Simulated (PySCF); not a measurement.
Isomers of H3B2N. Gas-phase values, no solvent. One relaxed conformer stands for each flexible species; it need not be the lowest. Strings in code marks are SMILES.

The S1–T1 gap (TDA) from two functionals at the same geometries (CAM-B3LYP-D3(BJ)/def2-TZVP), both in PySCF: PBE-D3(BJ)/def2-TZVP and CAM-B3LYP-D3(BJ)/def2-TZVP. Excitations are Tamm–Dancoff values on a coarser integration grid. The basis has no diffuse functions, so Rydberg states are missing or too high.

```
species  PBE-D3(BJ)/def2-TZVP (eV)  CAM-B3LYP-D3(BJ)/def2-TZVP (eV)
-------  -------------------------  -------------------------------
`BN=B`                        0.34                             0.32
`BB=N`                        0.24                             0.30
```

For both isomers the two functionals agree on this gap to within 0.1 eV.
